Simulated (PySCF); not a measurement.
Input for PySCF:
```python
from pyscf import gto, scf, mp

mol = gto.M(
    atom='''
O     0.07101639   -0.66456001    0.19109071
C    -0.06692834    0.67303357   -0.09082657
C     1.35818535   -1.19034893    0.02589577
C    -1.44549983    1.21108447   -0.04695723
H     0.68863969    1.12953665   -0.71319426
H     1.29299347   -2.25508650    0.24458366
H     1.71840718   -1.04941663   -1.00022698
H     2.07110162   -0.72074430    0.71400912
H    -1.97038421    1.09659057   -1.00448575
H    -2.01653063    0.67958044    0.71033681
H    -1.42690127    2.27340509    0.19157975
''',
    basis='6-311g**',
    spin=1,
    verbose=4,
)

mf = scf.UHF(mol)
mf.kernel()

pt = mp.MP2(mf)
pt.kernel()
print('E(MP2) = %.10f' % pt.e_tot)
```

Problem. What does this run give for the number of basis functions, MP2 correlation energy, SCF-reference HOMO energy, SCF-reference Mulliken (on the basis functions themselves) charges in atom order, total energy?

Solution. 
```
Quantity                                                                                                                                                                          Value
--------------------------------------------------------------------------------  -----------------------------------------------------------------------------------------------------
number of basis functions                                                                                                                                                           114
MP2 correlation energy                                                                                                                                                       -0.7012 Eh
SCF-reference HOMO energy                                                                                                                                                      -8.42 eV
SCF-reference Mulliken (on the basis functions themselves) charges in atom order  O1 -0.43, C2 0.05, C3 0.00, C4 -0.24, H5 0.08, H6 0.10, H7 0.08, H8 0.08, H9 0.09, H10 0.11, H11 0.10
total energy                                                                                                                                                             -386.463650 Ry
```

These values belong to the state on which the SCF converged, which isn't shown to be the lowest.
